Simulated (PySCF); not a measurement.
Here is a job for PySCF.
```python
from pyscf import gto, scf, dft

mol = gto.Mole()
mol.atom = '''
    N     0.622998   -1.540362    0.082508
    Si    1.739642   -0.325330   -0.188978
    N     1.114053    1.225504   -0.168911
    Si   -0.602852    1.733003    0.009285
    N    -1.496396    0.255264   -0.127573
    Si   -1.160190   -1.396052    0.273509
    H     0.950289   -2.494756    0.133325
    H     3.130920   -0.594439   -0.434348
    H     1.747636    2.003855   -0.284121
    H    -0.887524    2.576302   -1.144453
    H    -0.674031    2.357173    1.327842
    H    -2.470034    0.410446   -0.340960
    H    -1.738564   -2.265472   -0.742995
    H    -1.415671   -1.738631    1.670112
'''
mol.basis = 'sto-3g'
mol.charge = 1
mol.spin = 0
mol.verbose = 4
mol.build()

mf = dft.RKS(mol)
mf.xc = 'r2scan'
mf.grids.atom_grid = (99, 590)
mf.grids.prune = None
mf.kernel()
```

**Question.** Estimate the number of basis functions that R2SCAN/STO-3G run with PySCF returns for this input.

**Answer.** 50

**Question.** What HOMO energy does R2SCAN/STO-3G give?

**Answer.** -6.96 eV

**Question.** Give the Mulliken (on the basis functions themselves) charges in atom order at the level R2SCAN/STO-3G.

**Answer.** N1 -0.62, Si2 0.95, N3 -0.62, Si4 0.87, N5 -0.69, Si6 0.87, H7 0.23, H8 -0.03, H9 0.23, H10 -0.09, H11 -0.10, H12 0.19, H13 -0.09, H14 -0.10

**Question.** What nuclear repulsion energy does R2SCAN/STO-3G give?

**Answer.** 458.3069 Eh

**Question.** Predict the HOMO-LUMO gap from R2SCAN/STO-3G.

**Answer.** 3.36 eV

**Question.** What total energy does R2SCAN/STO-3G give?

**Answer.** -1025.1323 Eh

**Question.** Roughly what does it cost on one core?

**Answer.** roughly 70 core-seconds.
